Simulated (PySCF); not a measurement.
How methods differ on the ionisation energy of Db⁵⁹⁺

Db⁵⁹⁺ [Kr] 4d10 (1S) → Db⁶⁰⁺ [Kr] 4d9 (2D), as a difference of total energies. All numbers are calculated (PySCF 2.14, the spin-free X2C one-electron Hamiltonian (Gaussian nucleus), in an uncontracted even-tempered set (18 s from 9.2 bohr⁻², ratio 2.5; 14 p from 12 bohr⁻², ratio 2.5; 8 d from 12 bohr⁻², ratio 2.5; 4 f from 57 bohr⁻², ratio 2.7; 3 g from 86 bohr⁻², ratio 2.7)). The calculations carry no spin-orbit coupling.

```json
{"method": "UHF", "ionisation energy (eV)": "4020.8"}
{"method": "BP86", "ionisation energy (eV)": "4020.5"}
{"method": "M06-2X", "ionisation energy (eV)": "4022.2"}
```

Breit and QED terms and the two-electron picture change are absent.

The reference lies between the lowest fine-structure levels, while these numbers refer to the centres of the terms.

For comparison: 3975 ± 7 eV (theoretical estimate listed by NIST; NIST Atomic Spectra Database, ionization energies).
